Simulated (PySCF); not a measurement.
Changes within a family of molecules, several properties at once.

PySCF, wB97X-D/def2-SVPD, density fitting, gas phase; each molecule at its own PBE0-D3(BJ)/def2-SVP geometry, one conformer. Singlet excitations by full TDDFT with frozen cores and triplets by Tamm–Dancoff TDDFT. 

Reference: `[CH3][Al]([CH3])[CH3]`, with HOMO energy -9.46 eV, LUMO energy 1.29 eV, lowest singlet excitation 5.87 eV, lowest triplet excitation 5.61 eV, mean polarisability 64.9 au and dipole moment 0.00 D.

Changes against it:

| molecule | change | Δ HOMO energy (eV) | Δ LUMO energy (eV) | Δ lowest singlet excitation (eV) | Δ lowest triplet excitation (eV) | Δ mean polarisability (au) | Δ dipole moment (D) |
| --- | --- | --- | --- | --- | --- | --- | --- |
| [SiH3][Al]([SiH3])[SiH3] | ligand (all three): Me to SiH3 | +0.39 | -2.23 | -2.30 | -2.51 | +66.6 | +0.04 |
| C=[CH][Al]([CH]=C)[CH]=C | ligand (all three): Me to vinyl | -0.14 | -1.14 | -0.78 | -1.53 | +33.8 | +0.05 |
| [I][Al]([I])[I] | ligand (all three): Me to I | +0.01 | -1.71 | -0.99 | -1.00 | +68.2 | 0.00 |
| C[O][Al]([O]C)[O]C | ligand (all three): Me to OMe | -0.40 | -0.19 | +0.69 | +0.80 | +6.1 | +0.05 |

Rows whose labels were lost:

| row | Δ HOMO energy (eV) | Δ LUMO energy (eV) | Δ lowest singlet excitation (eV) | Δ lowest triplet excitation (eV) | Δ mean polarisability (au) | Δ dipole moment (D) |
| --- | --- | --- | --- | --- | --- | --- |
| P | -0.50 | -1.68 | -0.95 | -1.10 | +23.8 | +0.03 |
| Q | +0.64 | -0.39 | -0.34 | -0.31 | +62.3 | 0.00 |
| R | -1.33 | -1.26 | +0.36 | +0.52 | +18.5 | +0.08 |

Question: Which row belongs to which of `C#[C][Al]([C]#C)[C]#C` (ligand (all three): Me to CCH), `O=C=[N][Al]([N]=C=O)[N]=C=O` (ligand (all three): Me to NCO) and `C[S][Al]([S]C)[S]C` (ligand (all three): Me to SMe)?

Answer: P = `C#[C][Al]([C]#C)[C]#C`, Q = `C[S][Al]([S]C)[S]C` and R = `O=C=[N][Al]([N]=C=O)[N]=C=O`. P and Q are told apart most clearly by the mean polarisability (+23.8 against +62.3 au); P and R are told apart most clearly by the lowest triplet excitation (-1.10 against +0.52 eV); Q and R are told apart most clearly by the mean polarisability (+62.3 against +18.5 au); P comes close to the labelled row of `C=[CH][Al]([CH]=C)[CH]=C` in every column.

Question: Which row has the smallest HOMO–LUMO gap and which the largest, and does the HOMO or the LUMO shift more there?

Answer: Smallest, counted from the reference: `[SiH3][Al]([SiH3])[SiH3]`, -2.62 eV (HOMO +0.39, LUMO -2.23), the larger shift being that of the LUMO. Largest: `C[O][Al]([O]C)[O]C`, +0.21 eV (HOMO -0.40, LUMO -0.19), the larger shift being that of the HOMO.

Cost: 8 timed runs behind this (TDDFT wB97X-D/def2-SVPD; inputs of 4 to 16 atoms) needed 20 s to 3.2 min of wall time each (median 65 s), on one thread of Arm Neoverse V1 or Arm Neoverse V2. The hosts were shared with other jobs, which can slow a run.
